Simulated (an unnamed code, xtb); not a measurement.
Species: dialuminium oxide, Al$_{2}$O, charge 0, multiplicity 1. SMILES: [Al][O][Al]

Atoms: Al1, O2, Al3. Bonds: Al1-O2, O2-Al3.

Optimised bond lengths (Å) and angles (degrees) at several levels: GFN-FF with xtb; HF/def2-TZVP with the unnamed code; PBE0/def2-TZVP with the unnamed code; wB97X-V/def2-TZVP with the unnamed code; MP2/def2-TZVP with the unnamed code.

```tsv
coordinate	GFN-FF	HF/def2-TZVP	PBE0/def2-TZVP	wB97X-V/def2-TZVP	MP2/def2-TZVP
Al1-O2	1.759	1.684	1.705	1.707	1.716
O2-Al3	1.759	1.684	1.705	1.707	1.716
Al1-O2-Al3	180.0	180.0	180.0	180.0	180.0
```
